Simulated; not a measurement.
Results of a calculation; reference values are marked as such.
Species: the curium ion Cm26+. Configuration: [Xe] 4f14 5d2.

Code: a radial shooting solver on a logarithmic mesh with Libxc functionals. Model: scalar-relativistic Kohn-Sham, SCAN, spin-polarised, spherical densities, finite nucleus; open shells are filled with parallel spins first (spin-orbit coupling, left out, can overturn this in heavy ions); meta-GGA in the generalised Kohn-Sham scheme; Fermi nuclear charge, rms radius 5.8153 fm.

Energy parts (hartree):
part                       energy
total                 -30939.9390
kinetic                37077.3072
electron-nucleus      -77165.3586
Hartree                 9632.4759
exchange-correlation    -484.3635

Orbitals (lengths in bohr, moments of r in powers of bohr; <r^-3> diverges for s and p1/2; r(max) is where P^2 peaks; r(90%) holds 90 % of the orbital's charge):
| orbital | occ. | eigenvalue (hartree) | <r^2> | r(90%) | <r^-3> | r(max) |
|---|---|---|---|---|---|---|
| 1s up | 1 | -4759.718 | 0.0002317 | 0.0238 | - | 0.007508 |
| 1s down | 1 | -4759.717 | 0.0002317 | 0.0238 | - | 0.007508 |
| 2s up | 1 | -926.5387 | 0.003438 | 0.0840 | - | 0.04516 |
| 2s down | 1 | -926.5210 | 0.003438 | 0.0840 | - | 0.04516 |
| 2p up | 3 | -762.5669 | 0.003147 | 0.0829 | 57090 | 0.03908 |
| 2p down | 3 | -762.5485 | 0.003147 | 0.0829 | 57100 | 0.03908 |
| 3s up | 1 | -256.0678 | 0.02198 | 0.204 | - | 0.1280 |
| 3s down | 1 | -256.0597 | 0.02198 | 0.204 | - | 0.1281 |
| 3p up | 3 | -210.8161 | 0.02398 | 0.215 | 14120 | 0.1318 |
| 3p down | 3 | -210.8056 | 0.02398 | 0.215 | 14120 | 0.1319 |
| 3d up | 5 | -173.9971 | 0.02006 | 0.203 | 1504 | 0.1082 |
| 3d down | 5 | -173.9790 | 0.02006 | 0.203 | 1504 | 0.1082 |
| 4s up | 1 | -84.81504 | 0.09976 | 0.425 | - | 0.2842 |
| 4s down | 1 | -84.78545 | 0.09976 | 0.425 | - | 0.2842 |
| 4p up | 3 | -69.91775 | 0.1171 | 0.463 | 3848 | 0.3051 |
| 4p down | 3 | -69.88992 | 0.1170 | 0.463 | 3846 | 0.3052 |
| 4d up | 5 | -55.77405 | 0.1262 | 0.489 | 380.0 | 0.3073 |
| 4d down | 5 | -55.73903 | 0.1260 | 0.488 | 380.2 | 0.3074 |
| 4f up | 7 | -41.23200 | 0.1196 | 0.492 | 87.50 | 0.2639 |
| 4f down | 7 | -41.19467 | 0.1193 | 0.491 | 87.61 | 0.2639 |
| 5s up | 1 | -36.31847 | 0.3838 | 0.820 | - | 0.5727 |
| 5s down | 1 | -36.15761 | 0.3830 | 0.819 | - | 0.5717 |
| 5p up | 3 | -31.17117 | 0.4608 | 0.900 | 1124 | 0.6283 |
| 5p down | 3 | -30.99802 | 0.4596 | 0.899 | 1128 | 0.6282 |
| 5d up | 2 | -25.79323 | 0.5468 | 0.987 | 107.8 | 0.6789 |

The highest occupied level is 5d up at -701.87 eV. For comparison, the ionisation energy in NIST's Atomic Spectra Database is 723 eV (theoretical). In exact Kohn-Sham theory the highest level is minus the ionisation energy, but local and semilocal functionals leave it too shallow, through self-interaction and a potential that decays too fast; potentials with the right tail come closer. The electron density at the nucleus is 9.646e+06 e/bohr^3 (large components only). The spin density at the nucleus is -33.87 e/bohr^3 (1s -3.56, 2s -5.69, 3s 0.34, 4s 28.48, 5s -53.45). Spin moment in Bohr magnetons: 2.

Empty levels of this run are not shown, since the potential may be unsettled where no density lies.

Time and hardware: the calculation behind this took 0.27 s on one thread (processor not recorded).
